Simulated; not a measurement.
Computed with an electronic-structure code on PBE0-D4/def2-TZVP structures; ΔE is electronic, products minus reactants. CCSD(T)/CBS is the MP2 limit (def2-TZVPP, def2-QZVPP) plus CCSD(T) − MP2 in def2-TZVPP, frozen cores. Functionals use def2-TZVPP. B3LYP here is the variant with VWN-RPA as its local correlation; programs differ in this. Elements past krypton have def2 core potentials. For Sn outer-core shells are correlated without core-valence functions, which leaves a few kJ/mol of doubt a bond. Each species was taken in one conformer, which may not be the lowest.

Consider the substitution at a C–C bond: `BC(B)CF` + `[SH][SnH2][Cl]` → `FC[S][SnH2][Cl]` + `BCB`.

| level | ΔE (kcal/mol) |
| --- | --- |
| r2SCAN | 2.9 |
| B3LYP | 3.4 |
| SCS-MP2/def2-TZVPP | 4.0 |
| HF/CBS(def2) | 5.8 |

Task: What does CCSD(T)/CBS give? (Estimate.)

Result: Computed: +3.5 kcal/mol. The listed levels differ from it by -0.6, -0.1, 0.5, 2.3 kcal/mol.

Largest T1 diagnostic among the species: 0.012.

In def2-TZVPP, CCSD(T) changes the Hartree–Fock value by −1.4 kcal/mol (the triples alone add −0.6 kcal/mol) and MP2 changes it by −2.0 kcal/mol. From PBE to PBE0 (25 % exact exchange), in def2-TZVPP and without D4, ΔE moves by +1.1 kcal/mol.

CCSD(T)/CBS has its own doubt, a few kJ/mol and more with outer-core shells, so smaller differences from it don't rank the levels.

Wall times of runs on species here (6 to 12 atoms): PBE0-D4/def2-TZVPP single point (4 runs), 1.9 to 7 s each; CCSD(T)/def2-TZVPP single point (4 runs), 20 s to 8 min each. They ran on 2 to 4 threads of various Arm Neoverse processors (where recorded). Some hosts were shared, so the times are rough. The program was a development build.
